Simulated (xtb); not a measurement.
HSn (SMILES [SnH]), doublet, from a rough starting geometry (GFN-xTB shapes and energies of metal compounds can be far from the true ones).

The xtb input:
```
$ xtb mol.xyz --gfn 2 --uhf 1 --opt vtight --json

# file mol.xyz
2

Sn     0.06923639    -0.04613000    -0.89962001
H     -0.05222682     0.02740493     0.92517555
```

Problem. What does this run give for the total energy at the end of the optimisation, dipole moment?

Solution. 
| Quantity | Result |
|---|---|
| total energy at the end of the optimisation | -2.5646 Eh |
| dipole moment | 2.51 D |
